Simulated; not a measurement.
mer-Cr(acnac)3 (C15H24CrN3O3). Total charge 0; doublet. Geometry PBE-D4/def2-SVP; atoms count from 1.

```xyz
46

Cr    0.197    0.067    0.065
O    -1.274    0.474   -1.137
C    -1.999   -0.365   -1.802
C    -3.250    0.226   -2.410
C    -1.687   -1.720   -1.991
C    -0.475   -2.329   -1.552
C    -0.161   -3.729   -2.031
N     0.394   -1.686   -0.786
H    -3.843   -0.515   -2.976
H    -3.878    0.662   -1.605
H    -2.978    1.065   -3.084
H    -2.373   -2.328   -2.596
H    -1.062   -4.374   -1.996
H     0.633   -4.202   -1.421
H     0.181   -3.712   -3.088
H     1.262   -2.204   -0.594
O    -0.117    1.779    0.958
C    -1.148    2.139    1.637
C    -1.248    3.623    1.913
C    -2.120    1.259    2.146
C    -2.025   -0.157    2.059
C    -2.986   -0.995    2.873
N    -1.095   -0.759    1.333
H    -2.130    3.887    2.524
H    -0.328    3.965    2.431
H    -1.293    4.175    0.951
H    -2.940    1.682    2.743
H    -3.961   -0.486    2.999
H    -2.575   -1.176    3.889
H    -3.161   -1.981    2.397
H    -1.117   -1.783    1.396
O     1.733   -0.362    1.172
C     2.992   -0.134    0.973
C     3.902   -0.634    2.073
C     3.525    0.533   -0.137
C     2.734    1.096   -1.184
C     3.438    1.899   -2.255
N     1.422    0.959   -1.221
H     4.972   -0.458    1.855
H     3.640   -0.129    3.027
H     3.736   -1.719    2.236
H     4.613    0.672   -0.185
H     4.383    1.411   -2.568
H     3.705    2.906   -1.868
H     2.798    2.035   -3.149
H     0.964    1.423   -2.014
```

Single mean-field runs in def2-TZVP are fitted with def2-universal-jkfit. The charge 0 doublet is spin-contaminated (final ⟨S²⟩ up to 1.74, 0.75 for a pure state). The name describes the quartet; other states may take another shape. At PBE0-D4/def2-TZVP a quartet of charge 0 lies 1.05 eV below the doublet, each at its own geometry.

**Question.** Estimate the Mulliken populations of the heavy atoms from the PBE0/def2-TZVP orbitals of the program.

**Answer.** 
| atom | charge (e) | spin (α − β) | d electrons |
| --- | --- | --- | --- |
| Cr1 | 0.29 | 1.12 | 4.45 |
| O2 | -0.40 | -0.03 | – |
| C3 | 0.41 | -0.01 | – |
| C4 | -0.39 | 0.00 | – |
| C5 | -0.39 | -0.01 | – |
| C6 | 0.20 | -0.02 | – |
| C7 | -0.40 | 0.00 | – |
| N8 | -0.30 | 0.01 | – |
| O17 | -0.37 | -0.02 | – |
| C18 | 0.42 | 0.03 | – |
| C19 | -0.39 | 0.00 | – |
| C20 | -0.41 | -0.02 | – |
| C21 | 0.27 | 0.03 | – |
| C22 | -0.42 | 0.00 | – |
| N23 | -0.29 | -0.06 | – |
| O32 | -0.39 | 0.00 | – |
| C33 | 0.38 | -0.03 | – |
| C34 | -0.38 | 0.00 | – |
| C35 | -0.40 | 0.03 | – |
| C36 | 0.27 | -0.04 | – |
| C37 | -0.40 | 0.00 | – |
| N38 | -0.28 | 0.02 | – |
Mulliken values depend strongly on the basis.

**Question.** Where does the spin sit?

**Answer.** Summed by element: Cr 1.12, O -0.05, C -0.04, N -0.03, H 0.00, of 1 unpaired in all. Largest on single atoms: Cr1 1.12, N23 -0.06, C36 -0.04.

**Question.** And the Mayer bond orders between heavy atoms (over 0.3)?

**Answer.** Cr1–O2 0.65 (1.94 Å); Cr1–N8 0.64 (1.96 Å); Cr1–O17 0.68 (1.96 Å); Cr1–N23 0.64 (1.99 Å); Cr1–O32 0.68 (1.94 Å); Cr1–N38 0.64 (1.99 Å); O2–C3 1.33 (1.29 Å); C3–C4 0.97 (1.51 Å); C3–C5 1.43 (1.40 Å); C5–C6 1.30 (1.43 Å); C6–C7 0.95 (1.51 Å); C6–N8 1.53 (1.33 Å); O17–C18 1.33 (1.29 Å); C18–C19 0.96 (1.51 Å); C18–C20 1.44 (1.41 Å); C20–C21 1.32 (1.42 Å); C21–C22 0.94 (1.51 Å); C21–N23 1.53 (1.32 Å); O32–C33 1.30 (1.29 Å); C33–C34 0.97 (1.51 Å); C33–C35 1.46 (1.40 Å); C35–C36 1.28 (1.43 Å); C36–C37 0.95 (1.51 Å); C36–N38 1.55 (1.32 Å).
